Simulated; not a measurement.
Consider the redistribution: `C[O][Y]([NH2])[NH2]` + `[F][K]` → `[NH2][Y]([NH2])[F]` + `C[O][K]`.

Isolated molecules relaxed with PBE0-D4/def2-TZVP; ΔE leaves out vibrations. CBS: MP2 limit from def2 TZ/QZ plus the TZ coupled-cluster correction, frozen cores. Functionals use def2-TZVPP. B3LYP here is the variant with VWN-RPA as its local correlation; programs differ in this. HSE06 is defined as in plane-wave codes. Elements past krypton have def2 core potentials. For K, Y outer-core shells are correlated without core-valence functions, which leaves a few kJ/mol of doubt a bond. Scalar relativity is left out up to krypton. Each species was taken in one conformer, which may not be the lowest.

Task: Is it downhill or uphill in electronic energy at CCSD(T)/CBS, and by how much? (Best estimate.)

Result: Computed: Uphill: ΔE = +15.1 kJ/mol.

Task: What do these levels give: r2SCAN-D4, B3LYP-D4, r2SCAN0-D4, HSE06-D4, BLYP, PBE0, B3LYP, r2SCANh, MP2/def2-TZVPP, SCS-MP2/def2-TZVPP, CCSD(T)/def2-TZVPP, MP2/def2-QZVPP? (An estimate is asked.)

Result: the program gave: r2SCAN-D4 7.8, B3LYP-D4 12.1, r2SCAN0-D4 10.2, HSE06-D4 10.0, BLYP 9.2, PBE0 9.1, B3LYP 10.7, r2SCANh 8.2, MP2/def2-TZVPP 16.0, SCS-MP2/def2-TZVPP 15.6, CCSD(T)/def2-TZVPP 14.3, MP2/def2-QZVPP 16.7 kJ/mol.

Largest T1 diagnostic among the species: 0.013.

At CCSD(T), def2-SVP lies −22.1 kJ/mol from the extrapolated value and def2-TZVPP −0.9 kJ/mol. From BLYP to BHLYP (50 % exact exchange), in def2-TZVPP and without D4, ΔE moves by +3.9 kJ/mol. Leaving LDA and LC-ωPBE aside and taking each functional with its dispersion term where it has one, the values, not all of them listed here, spread over 9.0 kJ/mol, from B97M-V to BHLYP-D4.

Wall times of runs on species here (2 to 12 atoms): HSE06-D4/def2-TZVPP single point, 1.6 s on 2 threads; CCSD(T)/def2-QZVPP single point, 2.8 s on 2 threads; LC-wPBE/def2-TZVPP single point (2 runs), 2 to 14 s each on 4 threads; PBE0-D4/def2-TZVP vibrational analysis (4 runs), 3.5 s to 7 min each on 2 to 4 threads. The processor was AMD EPYC (where recorded). Some hosts were shared, so the times are rough. The program was a development build.
